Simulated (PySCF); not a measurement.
**Nonlinear optical response: SMILES C=C[C@H]1CC=C1C=O, C$_{7}$H$_{8}$O**

Geometry (Å), atoms numbered from 1 in this order:
```xyz
16

C     2.423    0.810   -0.085
C     1.352    0.210    0.402
C     0.199   -0.250   -0.420
C    -0.320   -1.689   -0.114
C    -1.591   -1.041    0.335
C    -1.165    0.208    0.074
C    -1.733    1.533    0.210
O    -2.840    1.780    0.625
H     2.537    0.999   -1.140
H     3.231    1.134    0.548
H     1.256    0.032    1.465
H     0.377   -0.060   -1.480
H    -0.413   -2.337   -0.984
H     0.232   -2.215    0.663
H    -2.508   -1.450    0.718
H    -1.045    2.344   -0.110
```

Computed, not measured: PySCF, quadratic response BHandHLYP/def2-SVPD first hyperpolarisability, Taylor convention, gas phase. Geometry: GFN2-xTB.

Problem. What is the first hyperpolarisability, and how does it disperse?

Solution. In 10⁻³⁰ esu, Taylor convention; the vector part is βᵢ = ⅓ Σⱼ (βᵢⱼⱼ + βⱼᵢⱼ + βⱼⱼᵢ); β∥ is 3/5 of the vector part along the dipole, the dipole points from − to +:
| process | λ (nm) | β vector norm | β∥ | β HRS | depolarisation ratio |
| --- | --- | --- | --- | --- | --- |
| static β(0;0,0) | ∞ | 1.13 | 0.24 | 0.60 | 2.87 |
| second harmonic β(−2ω;ω,ω) | 1064 | 1.49 | 0.43 | 0.78 | 2.94 |
| Pockels β(−ω;ω,0) | 1064 | 1.23 | 0.29 | – | – |

Problem. Which lowest excitations, dipole and polarisabilities go with it?

Solution. S1 3.74 eV (f = 0.001); S2 5.43 eV (f = 0.180); S3 5.83 eV (f = 0.106); dipole 3.50 D; isotropic α 83.7 au static, 84.7 au at 1064 nm, 87.9 au at 532 nm.

Cost: the PySCF run behind this (16 atoms in its input) took 59 s of wall time on one thread of Arm Neoverse N1, with a peak memory of 0.76 GiB. The host was shared with other jobs.
